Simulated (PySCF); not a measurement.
# A search over the determinants of AtC⁺

Unrestricted PBE0; At cc-pVDZ-PP with ECP60, C cc-pVDZ; scalar-relativistic core potentials (PySCF 2.14). Outer shells of the fragments: At+ 5d10 6s2 6p4; C 2s2 2p2.

Followed along the bond (rough minima from three points):

```csv
2Ms+1,unpaired,⟨S²⟩ at the start,R at minimum (Å),Te (eV)
1,none,0.00,2.01,0.00
3,π ↑↑,2.00,2.32,1.91
5,"σ ↑, π ↑↑↑",6.01,2.24,3.46
```

Solutions found at the starting distance of 2.235 Å, counted from the lowest of them; the search is not exhaustive and high or unbound solutions are not listed, so other states can lie among these:

```json
{"2Ms+1": "1", "unpaired": "none", "term": "¹Σ⁺", "E (eV)": "0.00", "⟨S²⟩": "0.00", "⟨Lz²⟩": "0.00", "μ (D)": "1.33"}
{"2Ms+1": "3", "unpaired": "π ↑↑", "term": "mixed", "E (eV)": "1.48", "⟨S²⟩": "2.00", "⟨Lz²⟩": "2.01", "μ (D)": "0.49"}
{"2Ms+1": "3", "unpaired": "σ ↑, π ↑", "term": "³Π", "E (eV)": "1.68", "⟨S²⟩": "2.13", "⟨Lz²⟩": "1.01", "μ (D)": "1.67"}
{"2Ms+1": "3", "unpaired": "π ↑↑", "term": "mixed", "E (eV)": "1.77", "⟨S²⟩": "2.00", "⟨Lz²⟩": "2.01", "μ (D)": "0.77"}
{"2Ms+1": "1", "unpaired": "π ↑↓", "term": "mixed", "E (eV)": "1.81", "⟨S²⟩": "1.01", "⟨Lz²⟩": "2.01", "μ (D)": "0.85"}
{"2Ms+1": "1", "unpaired": "σ ↓, π ↑", "term": "mixed", "E (eV)": "2.21", "⟨S²⟩": "1.03", "⟨Lz²⟩": "1.02", "μ (D)": "1.60"}
{"2Ms+1": "5", "unpaired": "σ ↑, π ↑↑↑", "term": "⁵Π", "E (eV)": "3.00", "⟨S²⟩": "6.01", "⟨Lz²⟩": "1.00", "μ (D)": "-0.02"}
{"2Ms+1": "3", "unpaired": "σ ↑, π ↑↑↓", "term": "mixed", "E (eV)": "4.12", "⟨S²⟩": "3.02", "⟨Lz²⟩": "3.01", "μ (D)": "-0.51"}
{"2Ms+1": "1", "unpaired": "σ ↓, π ↑↑↓", "term": "mixed", "E (eV)": "4.33", "⟨S²⟩": "2.02", "⟨Lz²⟩": "3.01", "μ (D)": "-0.55"}
{"2Ms+1": "3", "unpaired": "σ ↑↑", "term": "³Σ⁺", "E (eV)": "4.47", "⟨S²⟩": "2.28", "⟨Lz²⟩": "0.00", "μ (D)": "2.65"}
{"2Ms+1": "5", "unpaired": "π ↑↑↑↑", "term": "⁵Σ⁺", "E (eV)": "4.50", "⟨S²⟩": "6.01", "⟨Lz²⟩": "0.00", "μ (D)": "-2.48"}
{"2Ms+1": "3", "unpaired": "σ ↑, π ↑", "term": "³Π", "E (eV)": "4.57", "⟨S²⟩": "2.01", "⟨Lz²⟩": "1.01", "μ (D)": "2.24"}
{"2Ms+1": "5", "unpaired": "σ ↑↑, π ↑↑", "term": "mixed", "E (eV)": "5.36", "⟨S²⟩": "6.01", "⟨Lz²⟩": "2.01", "μ (D)": "1.73"}
{"2Ms+1": "1", "unpaired": "π ↑↑↓↓", "term": "mixed", "E (eV)": "5.37", "⟨S²⟩": "2.01", "⟨Lz²⟩": "4.02", "μ (D)": "-2.43"}
```

A term symbol is given only where ⟨S²⟩ and ⟨Lz²⟩ are close to those of a pure state; real π, δ and φ orbitals otherwise mix terms. A positive dipole points towards C; it is taken about the centre of mass and depends on that origin.

Problem. Compare the gap between the two lowest followed solutions at the starting distance with the gap between their minima.

Solution. At PBE0 the second solution (triplet, unpaired electrons π ↑↑) lies +1.48 eV from the first (singlet, closed shell) at 2.235 Å and +1.91 eV at the minima; the two curves relax by different amounts, since their minima lie near 2.32 and 2.01 Å.

Spin–orbit coupling is left out, which matters for elements this heavy, above all for dissociation energies.

Cost: the PySCF run behind this (2 atoms in its input) took 12 s (wall time) on one thread of Arm Neoverse N1. The host was shared, so the time is rough.
